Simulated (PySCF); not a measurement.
C3H12InN, triplet, at the geometry of the source list (a higher spin typed on purpose: for a closed-shell molecule this is an excited state) (core potentials on In); DF-HF/def2-SV(P) in PySCF.

PySCF was given this input:
```python
from pyscf import gto, scf

mol = gto.Mole()
mol.atom = '''
    In   -0.36000000    0.18810000    0.29800000
    C     0.12560000    2.32290000   -0.14480000
    H     0.98950000    2.39300000   -0.80540000
    H     0.35610000    2.86060000    0.77390000
    H    -0.71390000    2.82020000   -0.62830000
    C     0.44670000   -0.74900000    2.15760000
    H     0.91170000   -0.00080000    2.79870000
    H     1.19310000   -1.50580000    1.91710000
    H    -0.35250000   -1.22910000    2.72050000
    C    -2.04650000   -0.80280000   -0.78000000
    H    -2.80280000   -0.07210000   -1.06270000
    H    -2.51910000   -1.55460000   -0.14920000
    H    -1.69210000   -1.29230000   -1.68690000
    N     1.42470000   -0.74480000   -1.19300000
    H     1.55370000   -1.73630000   -1.01910000
    H     2.30870000   -0.27480000   -1.02700000
    H     1.17710000   -0.62230000   -2.16950000
'''
mol.basis = 'def2-sv(p)'
mol.ecp = {'In': 'def2-sv(p)'}
mol.spin = 2
mol.verbose = 4
mol.build()

mf = scf.UHF(mol)
mf.conv_tol = 1e-4
mf = mf.density_fit(auxbasis='def2-universal-jkfit')
mf.kernel()
mf.analyze()
```

Output, abridged:

```
PySCF version 2.14.0

[INPUT] verbose = 4
[INPUT] num. atoms = 17
[INPUT] num. electrons = 58
[INPUT] charge = 0
[INPUT] spin (= nelec alpha-beta = 2S) = 2
[INPUT] symmetry False subgroup None
[INPUT] Mole.unit = angstrom
[INPUT] Symbol           X                Y                Z      unit          X                Y                Z       unit  Magmom
[...]
nuclear repulsion = 278.117505414028
number of shells = 58
number of NR pGTOs = 205
number of NR cGTOs = 106
basis = def2-sv(p)
ecp = {'In': 'def2-sv(p)'}

******** <class 'pyscf.df.df_jk.DFUHF'> ********
method = DFUHF
initial guess = minao
damping factor = 0
level_shift factor = 0
DIIS = <class 'pyscf.scf.diis.CDIIS'>
diis_start_cycle = 1
diis_space = 8
diis_damp = 0
SCF conv_tol = 0.0001
SCF conv_tol_grad = None
SCF max_cycles = 50
direct_scf = False
number electrons alpha = 30  beta = 28
Set gradient conv threshold to 0.01
******** <class 'pyscf.df.df.DF'> ********
auxbasis = def2-universal-jkfit
init E= -342.118877100075

cycle= 1 E= -363.022754453619  delta_E= -20.9  |g|= 1.19  |ddm|= 8.79

cycle= 2 E= -363.699241913297  delta_E= -0.676  |g|= 0.622  |ddm|= 3.93
cycle= 3 E= -363.852809550611  delta_E= -0.154  |g|= 0.0661  |ddm|= 1.21
cycle= 4 E= -363.859671219553  delta_E= -0.00686  |g|= 0.0302  |ddm|= 0.385
cycle= 5 E= -363.862014991123  delta_E= -0.00234  |g|= 0.0148  |ddm|= 0.248
cycle= 6 E= -363.862724758298  delta_E= -0.00071  |g|= 0.00755  |ddm|= 0.134
cycle= 7 E= -363.862955258976  delta_E= -0.000231  |g|= 0.00487  |ddm|= 0.0707
cycle= 8 E= -363.863079046761  delta_E= -0.000124  |g|= 0.0038  |ddm|= 0.0515
cycle= 9 E= -363.86319617074  delta_E= -0.000117  |g|= 0.00384  |ddm|= 0.0433
cycle= 10 E= -363.863168910988  delta_E= 2.73e-05  |g|= 0.00382  |ddm|= 0.00786
Extra cycle  E= -363.863237727278  delta_E= -6.88e-05  |g|= 0.0038  |ddm|= 0.0205
converged SCF energy = -363.863237727278  <S^2> = 2.082897  2S+1 = 3.0547648
**** SCF Summaries ****
Total Energy =                        -363.863237727277749
Nuclear Repulsion Energy =             278.117505414028244
One-electron Energy =                -1123.182888405796120
Two-electron Energy =                  481.202145264490127
Two-electron Coulomb Energy =          523.389321131523161
DFT Exchange-Correlation Energy =      -42.187175867033034
**** MO energy ****
                             alpha | beta                alpha | beta
[...]
spin_pop of  0 In 4s       -0.00008
spin_pop of  0 In 5s        0.03009
spin_pop of  0 In 6s        0.03765
[...]
spin_pop of  1 C 3dx2-y2    0.00009
spin_pop of  2 H 1s       -0.00190
spin_pop of  2 H 2s        0.00011
spin_pop of  3 H 1s       -0.02667
spin_pop of  3 H 2s        0.00583
spin_pop of  4 H 1s       -0.01210
spin_pop of  4 H 2s        0.00112
spin_pop of  5 C 1s       -0.00000
spin_pop of  5 C 2s        0.12071
spin_pop of  5 C 3s        0.00272
spin_pop of  5 C 2px       0.10292
spin_pop of  5 C 2py       0.13932
spin_pop of  5 C 2pz       0.46211
spin_pop of  5 C 3px       0.00813
spin_pop of  5 C 3py       0.00387
spin_pop of  5 C 3pz       0.01125
spin_pop of  5 C 3dxy      0.00004
spin_pop of  5 C 3dyz     -0.00016
spin_pop of  5 C 3dz^2     0.00084
spin_pop of  5 C 3dxz      0.00005
spin_pop of  5 C 3dx2-y2    0.00010
spin_pop of  6 H 1s       -0.03174
spin_pop of  6 H 2s        0.00440
spin_pop of  7 H 1s        0.00366
spin_pop of  7 H 2s        0.00062
spin_pop of  8 H 1s       -0.02309
spin_pop of  8 H 2s        0.00839
spin_pop of  9 C 1s        0.00000
spin_pop of  9 C 2s        0.00848
spin_pop of  9 C 3s        0.00028
spin_pop of  9 C 2px       0.00321
spin_pop of  9 C 2py      -0.00524
spin_pop of  9 C 2pz      -0.01178
spin_pop of  9 C 3px       0.01395
spin_pop of  9 C 3py       0.00045
spin_pop of  9 C 3pz       0.00135
spin_pop of  9 C 3dxy      0.00004
spin_pop of  9 C 3dyz      0.00013
spin_pop of  9 C 3dz^2     0.00023
spin_pop of  9 C 3dxz     -0.00003
spin_pop of  9 C 3dx2-y2    0.00028
spin_pop of  10 H 1s        0.00054
spin_pop of  10 H 2s        0.00087
spin_pop of  11 H 1s       -0.00050
spin_pop of  11 H 2s        0.00063
spin_pop of  12 H 1s        0.01335
spin_pop of  12 H 2s        0.00019
spin_pop of  13 N 1s        0.00000
spin_pop of  13 N 2s       -0.00386
spin_pop of  13 N 3s        0.00322
spin_pop of  13 N 2px      -0.00372
spin_pop of  13 N 2py      -0.00144
spin_pop of  13 N 2pz      -0.00229
spin_pop of  13 N 3px       0.00708
spin_pop of  13 N 3py       0.00177
spin_pop of  13 N 3pz       0.00432
spin_pop of  13 N 3dxy      0.00006
spin_pop of  13 N 3dyz      0.00001
spin_pop of  13 N 3dz^2     0.00003
spin_pop of  13 N 3dxz      0.00019
spin_pop of  13 N 3dx2-y2    0.00006
spin_pop of  14 H 1s        0.00205
spin_pop of  14 H 2s        0.00167
spin_pop of  15 H 1s        0.00273
spin_pop of  15 H 2s        0.00020
spin_pop of  16 H 1s        0.00202
spin_pop of  16 H 2s        0.00299
In total            30.00000 | 28.00000
Dipole moment(X, Y, Z, Debye):  7.34082, -2.89338, -2.56677
```
